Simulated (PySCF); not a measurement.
# Telling isomers of C$_{3}$H$_{7}$ClO$_{3}$Si apart by NMR

Theory: shieldings: GIAO PBE0/pcSseg-1, GFN2-xTB structure, in PySCF 2.14.0 with density-fitted response routines (gas phase, one averaged value for each set of equivalent atoms, no relativistic terms, a single conformation).

Chemical shifts δ = σref − σ; TMS for 1H (31.72 ppm) and 13C (186.93 ppm), all at this level. Where no couplings were computed, multiplicities follow the n + 1 count of equivalent neighbours, and m marks all less simple cases (inequivalent or close neighbours, rings, F or P nearby). Shifts are as computed. Against solution values, carbons near 30 ppm lie about +3 ppm off and those near 130 ppm about +5 ppm. Of 1309 compounds with measured shifts, 239 miss one by over three times the rms of a fit or turn the order of signals round; such compounds aren't used in these exercises.

(1) Tabulate the signals of `COC(=O)OC[SiH2]Cl`, `CO[Si](Cl)(C=O)OC`, `CO[Si@H](Cl)OC(C)=O`, `COCC(=O)O[SiH2]Cl` and their relative energies.

(2) What is the quickest way to tell CO[Si@H](Cl)OC(C)=O from COCC(=O)O[SiH2]Cl?

(3) What is the quickest way to tell COC(=O)OC[SiH2]Cl from COCC(=O)O[SiH2]Cl?

(4) What is the quickest way to tell COC(=O)OC[SiH2]Cl from CO[Si@H](Cl)OC(C)=O?

Results:

(1) 
```tsv
SMILES	carbon types	δC	δH	E rel. (kcal/mol)
COC(=O)OC[SiH2]Cl	1×C 1×CH2 1×CH3	168.6, 62.6, 56.9	5.62 (t, 2H), 4.22 (s, 3H), 4.13 (t, 2H)	48.5
CO[Si](Cl)(C=O)OC	1×CH 2×CH3	242.5, 53.6	11.51 (s, 1H), 4.01 (s, 6H)	28.5
CO[Si@H](Cl)OC(C)=O	1×C 2×CH3	175.0, 51.2, 23.8	5.48 (s, 1H), 3.86 (s, 3H), 2.14 (s, 3H)	0.0
COCC(=O)O[SiH2]Cl	1×C 1×CH2 1×CH3	176.9, 73.0, 59.8	5.60 (s, 2H), 4.22 (s, 2H), 3.71 (s, 3H)	40.1
```

Energies are electronic energies at PBE0/pcSseg-1 on these geometries, without zero-point or thermal terms, each for the one conformer computed, which needn't be the lowest.

(2) Both give the same number of carbon signals, but DEPT or the intensities differ. The first has a methyl carbon α to a carbonyl (CH3) at 23.8 ppm, the second an sp3 CH2 bonded to O, α to a carbonyl at 73.0 ppm. Their most deshielded carbons lie at 175.0 and 176.9 ppm.

(3) Both give the same number of carbon signals, with the same numbers of each carbon type, so the positions decide. The first has an sp3 CH2 bonded to O and Si at 62.6 ppm, the second an sp3 CH2 bonded to O, α to a carbonyl at 73.0 ppm. Their most deshielded carbons lie at 168.6 and 176.9 ppm.

(4) Both give the same number of carbon signals, but DEPT or the intensities differ. The first has an sp3 CH2 bonded to O and Si at 62.6 ppm, the second a methyl carbon α to a carbonyl (CH3) at 23.8 ppm. Their most deshielded carbons lie at 168.6 and 175.0 ppm.

Cost: 4 timed runs behind this (PBE0/pcSseg-1 NMR shielding; inputs of 15 atoms) took 52 to 67 s of wall time each, on one thread of Arm Neoverse N1. The hosts were shared with other jobs, which can slow a run.
